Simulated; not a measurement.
`C[CH2][Zn][Cl]` + H₂ → `C[CH2][ZnH]` + HCl at 500 K and 1 bar (hydrogenolysis of a Zn–Cl bond).

Computed with an electronic-structure code on PBE0-D4/def2-TZVP structures; ΔE is electronic, products minus reactants. CCSD(T)/CBS is the MP2 limit (def2-TZVPP, def2-QZVPP) plus CCSD(T) − MP2 in def2-TZVPP, frozen cores. This one scheme is used for every species. Scalar relativity is left out up to krypton. One conformer a species, not always the lowest.

```json
{"species": "`C[CH2][Zn][Cl]`", "CCSD(T)/CBS energy (Eh)": "-2317.32947", "H − E (kJ/mol)": "212.2", "S (J/(mol·K))": "387.0"}
{"species": "H₂", "CCSD(T)/CBS energy (Eh)": "-1.17544", "H − E (kJ/mol)": "41.0", "S (J/(mol·K))": "145.5"}
{"species": "`C[CH2][ZnH]`", "CCSD(T)/CBS energy (Eh)": "-1858.07157", "H − E (kJ/mol)": "219.3", "S (J/(mol·K))": "345.1"}
{"species": "HCl", "CCSD(T)/CBS energy (Eh)": "-460.38127", "H − E (kJ/mol)": "32.5", "S (J/(mol·K))": "201.9"}
```

H − E and S are ideal-gas, rigid-rotor, harmonic terms from PBE0-D4/def2-TZVP, for one conformer and one mirror image of each species. The MP2-based limit puts H₂ 0.8 mEh under its directly extrapolated value; such offsets cancel only in part. 1 Eh = 2625.50 kJ/mol, R = 8.31446 J/(mol·K).

Q: By hand: ΔE, ΔH, ΔS and ΔG.

A: ΔE = (-1858.07157) + (-460.38127) − (-2317.32947) − (-1.17544) = 0.05207 Eh = 136.7 kJ/mol. Δ(H − E) = 219.3 + 32.5 − 212.2 − 41.0 = -1.4, so ΔH = 135.3 kJ/mol. ΔS = 345.1 + 201.9 − 387.0 − 145.5 = 14.5 J/(mol·K). ΔG = 135.3 − 500 × (14.5)/1000 = 128.1 kJ/mol.

Q: By hand: the equilibrium constant, and the temperature at which ΔG would vanish if ΔH and ΔS stayed fixed.

A: log₁₀ K = −ΔG/(RT ln 10) = -13.4. ΔG = 0 at ΔH/ΔS = 9331 K, far beyond where these terms or the molecules hold.

The number of gas molecules stays the same, so ΔS is small and ΔH decides. A doubt of 5 kJ/mol in ΔE shifts log₁₀ K by 0.5 here. Other conformers and mirror images would add mixing entropy, several J/(mol·K) or more a flexible species. These are equilibria of isolated gas molecules and say nothing of rates. Largest T1 diagnostic: 0.013 (customary marks: 0.02 for closed shells, 0.045 for open ones).

Wall times of runs on species here (2 to 9 atoms): CCSD(T)/def2-TZVPP single point (2 runs), 0.1 to 0.25 s each on 2 threads; CCSD(T)/def2-QZVPP single point (2 runs), 0.15 to 0.95 s each on 2 threads; PBE0-D4/def2-TZVPP single point (4 runs), 0.05 to 2.5 s each on 2 to 4 threads; PBE0-D4/def2-TZVP relaxation (4 runs), 0.15 to 12 s each on 2 to 4 threads; PBE0-D4/def2-TZVP vibrational analysis (4 runs), 0.15 s to 1.7 min each on 2 to 4 threads. The processor was Arm Neoverse V2 (where recorded). Some hosts were shared, so the times are rough. The program was a development build.
